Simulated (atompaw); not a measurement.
## What one change does to a pseudopotential (Np (Z = 93), PAW (atompaw))

neptunium, PAW, made with atompaw 4.2.0.5 (PBE, scalar-relativistic). Core [Xe] 4f14 5d10, reference 5f5 6s2 6p6 6d0 7s2 7p0. Waves: 6s (bound); 7s (bound); 6p (bound); 7p (bound, empty); 6d (bound, empty); 6d channel at 2.55 Ry; 5f (bound); 5f channel at 0.55 Ry. Local part: troulliermartins scheme with l = 4 at -0.5 Ry, radius 2.90 bohr. Core correction: smooth core density matched at 2.05 bohr. Augmentation charge: sinc compensation charge, radius 2.85 bohr; PAW radius 3.00 bohr; waves and projectors: bloechl.

All-electron outer shells of the reference configuration (PBE, scalar-relativistic, ld1.x):

```tsv
shell	level (eV)	outermost node (bohr)	outermost maximum (bohr)
5p	-213.22	0.40	0.69
5d	-100.71	0.42	0.78
6s	-47.19	0.76	1.32
6p	-21.87	0.87	1.60
7s	-3.83	1.73	3.55
6d	-1.46	1.05	2.50
5f	-1.40	0.43	1.03
7p	-0.99	2.22	5.17
```

Change: reference 5f4 6s2 6p6 6d1 7s1 7p1.

Cutoffs: the cutoffs (Ry, on a coarse ladder) from which the occupation-weighted sum of valence levels, in a spherical-Bessel basis at the reference potential, stays within 10 and 1 mRy of its value at 400 Ry; they do not see the model core or the augmentation charge, which bear on the density cutoff.

Q: What does the change do?

A: The potential gets neither clearly harder nor softer (30 Ry and 35 Ry → 30 Ry and 35 Ry); the range in which the f phases agree widens (upper end 1.8 → 4.7); neither file shows a bound ghost.

```csv
quantity,base,changed
"cutoff, loose",30 Ry,30 Ry
"cutoff, tight",35 Ry,35 Ry
bound ghosts,none,none
s: phases at 3.02 bohr within 0.05 rad from the reference energy up to (Ry; the scan ends near 5),2.6,2.4
p: phases at 3.02 bohr within 0.05 rad from the reference energy up to (Ry; the scan ends near 5),4.5,4.3
d: phases at 3.02 bohr within 0.05 rad from the reference energy up to (Ry; the scan ends near 5),to the end of the scan,to the end of the scan
f: phases at 3.02 bohr within 0.05 rad from the reference energy up to (Ry; the scan ends near 5),1.8,4.7
lowest overlap eigenvalue by channel,"s 0.46, p 0.66, d 0.78, f 1.00","s 0.46, p 0.66, d 0.78, f 1.00"
```

 The cutoffs see the waves, projectors and local potential, not the compensation charge or the core.

Of two timed runs behind this, the shorter took 16 s of wall time and the longer 65 s, on one thread (processor not recorded).
